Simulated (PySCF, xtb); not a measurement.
C2H7NOTe, SMILES O[Te]N(C)C.

GFN2-xTB run with xtb at its own geometry gives an orbital gap of 3.65 eV and a dipole moment of 2.58 D.

Geometry: PBE0-D3(BJ)/def2-SVP. The structure was generated by enumeration, and PubChem lists no compound with its InChIKey, so it may never have been made. The def2 effective core potentials stand for the cores of Te; spin–orbit coupling is left out. The values are those of a single conformer.

Question: What does M06-2X/def2-TZVP (PySCF) give? (An estimate is asked for; the answer gives what the named calculation found.)

Answer: gap 7.02 eV (levels -7.28 and -0.26 eV), dipole 1.93 D.
